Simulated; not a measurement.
Reaction (formal hydrolysis of a C–N bond): `NC[SiH2]N` + H₂O → `N[SiH2]CO` + NH₃

Calculated with an electronic-structure code (gas phase, PBE0-D4/def2-TZVP geometries, no zero-point term in ΔE). CCSD(T)/CBS adds triple-zeta CCSD(T) − MP2 to the extrapolated MP2 energy (def2 sets, frozen cores). This one scheme is used for every species. DFT in def2-TZVPP. B3LYP here is the variant with VWN-RPA as its local correlation; programs differ in this. One conformer a species, not always the lowest.

`NC[SiH2]N`:

Z-matrix (Å, degrees):
```
C
Si 1 1.879
N 1 1.465 2 108.4
H 1 1.101 2 111.2 3 -127.1
H 1 1.095 2 106.9 3 116.8
N 2 1.717 1 106.2 3 -58.5
H 2 1.500 1 107.4 3 65.2
H 2 1.489 1 112.0 3 -177.9
H 3 1.012 1 111.3 2 174.2
H 3 1.013 1 110.5 2 -67.3
H 6 1.007 2 121.3 1 -179.0
H 6 1.010 2 115.6 1 41.2
```

H₂O:

```xyz
3

O    -0.185    0.330    0.091
H    -0.380   -0.554    0.408
H     0.564    0.224   -0.499
```

`N[SiH2]CO`:

Z-matrix (Å, degrees):
```
Si
C 1 1.884
N 1 1.733 2 104.8
H 1 1.493 2 110.3 3 -124.0
H 1 1.486 2 111.8 3 114.1
O 2 1.419 1 109.8 3 -43.6
H 2 1.094 1 111.0 3 -162.9
H 2 1.102 1 110.5 3 79.5
H 3 1.007 1 118.8 2 141.9
H 3 1.009 1 119.8 2 -78.1
H 6 0.966 2 106.9 1 34.1
```

NH₃:

Z-matrix (Å, degrees):
```
N
H 1 1.013
H 1 1.013 2 107.1
H 1 1.013 2 107.1 3 -114.5
```

| level | ΔE (eV) |
| --- | --- |
| PBE | 0.10 |
| B3LYP | 0.10 |
| HF/def2-QZVPP | 0.17 |
| MP2/def2-QZVPP | 0.23 |

(1) What does CCSD(T)/CBS give? (An estimate is asked.)

Largest T1 diagnostic among the species: 0.011.

Results:

(1) Computed: +0.20 eV. The listed levels differ from it by -0.10, -0.10, -0.03, 0.03 eV.

From PBE to PBE0 (25 % exact exchange), in def2-TZVPP and without D4, ΔE moves by +0.05 eV.

CCSD(T)/CBS has its own doubt, a few kJ/mol and more with outer-core shells, so smaller differences from it don't rank the levels.

Wall-clock times of runs on species here (3 to 12 atoms): PBE0-D4/def2-TZVPP single point (4 runs), 0.2 to 4.1 s each on 2 to 4 threads; PBE0-D4/def2-TZVP vibrational analysis (3 runs), 0.8 s to 3.1 min each on 2 threads; PBE0-D4/def2-TZVP relaxation (4 runs), 0.8 to 36 s each on 2 to 4 threads; CCSD(T)/def2-TZVPP single point (4 runs), 0.3 s to 7.9 min each on 2 to 4 threads. They ran on various AMD EPYC and Arm Neoverse processors (where recorded). Some hosts were shared, so the times are rough. The program was a development build.
